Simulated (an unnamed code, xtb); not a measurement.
C5H5F2N: which of two isomers lies lower

Structure I is `Cc1[nH]c(F)cc1F`, a singlet and structure II is `FC(F)c1ccc[nH]1`, a singlet. Both are isolated molecules in the gas phase, relaxed with PBE-D3(BJ)/def2-SVP; the shapes shown needn't be the lowest conformers.

I (Å):

```xyz
13

C    -0.2366   -1.8118    1.0878
C    -0.1947   -0.3560    0.7780
C    -0.6187    1.8556    0.9796
C     0.2015    1.7420   -0.1297
C     0.4544    0.3380   -0.2353
F    -1.1639    2.9340    1.5438
F     1.2139   -0.2374   -1.1813
N    -0.8581    0.6222    1.5221
H    -1.2662   -2.2298    1.0455
H     0.1796   -2.0491    2.0913
H     0.3722   -2.3534    0.3396
H    -1.4348    0.4540    2.3451
H     0.5680    2.5457   -0.7732
```

II (Å):

```xyz
13

C    -0.7428   -2.1599    1.9795
C     0.3539   -1.1738    1.8252
C     0.4305   -0.0118    1.0585
C     1.7141    0.5639    1.2875
C     2.3827   -0.2638    2.1869
F    -1.1732   -2.2307    3.2885
F    -0.3150   -3.4318    1.6582
N     1.5479   -1.3066    2.5013
H    -1.6126   -1.9042    1.3349
H    -0.3614    0.3729    0.4055
H     2.1121    1.4835    0.8449
H     3.3851   -0.1875    2.6219
H     1.7658   -2.0775    3.1317
```

Quicker runs give these differences E(II) − E(I): GFN2-xTB +0.054 eV; HF/STO-3G +0.300 eV (at GFN2-xTB geometries); r2SCAN-D4/def2-SVP −0.447 eV (at GFN2-xTB geometries).

Estimate which is lower in electronic energy at CCSD(T)/def2-SVP + ΔMP2/def2-TZVPP, and by roughly how much.

The CCSD(T)/def2-SVP + ΔMP2/def2-TZVPP calculation puts structure II lower, by 0.615 eV.

How the difference moves with the method:

```json
{"level": "GFN2-xTB", "geometry": "GFN2-xTB", "E(II) − E(I) (eV)": "+0.054", "departure from the last row (eV)": "+0.668", "job, with rough time for the two": "optimisation"}
{"level": "HF/STO-3G", "geometry": "GFN2-xTB", "E(II) − E(I) (eV)": "+0.300", "departure from the last row (eV)": "+0.915", "job, with rough time for the two": "single point, 0.38 s"}
{"level": "r2SCAN-D4/def2-SVP", "geometry": "GFN2-xTB", "E(II) − E(I) (eV)": "−0.447", "departure from the last row (eV)": "+0.168", "job, with rough time for the two": "single point, 3.7 s"}
{"level": "PBE-D3(BJ)/def2-SVP", "geometry": "PBE-D3(BJ)/def2-SVP", "E(II) − E(I) (eV)": "−0.379", "departure from the last row (eV)": "+0.235", "job, with rough time for the two": "optimisation, 16 s"}
{"level": "HF/def2-SVP", "geometry": "PBE-D3(BJ)/def2-SVP", "E(II) − E(I) (eV)": "−0.547", "departure from the last row (eV)": "+0.068", "job, with rough time for the two": "part of the CCSD(T) run"}
{"level": "MP2/def2-SVP", "geometry": "PBE-D3(BJ)/def2-SVP", "E(II) − E(I) (eV)": "−0.565", "departure from the last row (eV)": "+0.050", "job, with rough time for the two": "part of the CCSD(T) run"}
{"level": "CCSD(T)/def2-SVP", "geometry": "PBE-D3(BJ)/def2-SVP", "E(II) − E(I) (eV)": "−0.529", "departure from the last row (eV)": "+0.086", "job, with rough time for the two": "single point"}
{"level": "CCSD(T)/def2-SVP + ΔMP2/def2-TZVPP", "geometry": "PBE-D3(BJ)/def2-SVP", "E(II) − E(I) (eV)": "−0.615", "departure from the last row (eV)": "", "job, with rough time for the two": "single point, 81 s"}
```

As drawn, both hold the same kinds of bond in the same numbers. Structure I has 1 methyl group, II 0.

GFN2-xTB, HF/STO-3G put the two in the other order. The largest departure from CCSD(T)/def2-SVP + ΔMP2/def2-TZVPP is that of HF/STO-3G, 0.915 eV. The last row adds to CCSD(T) the change of the MP2 difference between the two basis sets, here −0.086 eV.

With thermal terms from frequencies at re-optimised GFN2-xTB minima (ideal gas, soft modes damped towards free rotors, one conformer each, 298.15 K, 1 atm): on the last row, ΔE + ΔZPE = −0.601, ΔH = −0.615, ΔG = −0.597 eV.

The correlated steps freeze 8 core orbitals. Codes used: unnamed code, xtb 6.7.1; the last row on 4 threads of Arm Neoverse V1 on a shared host.
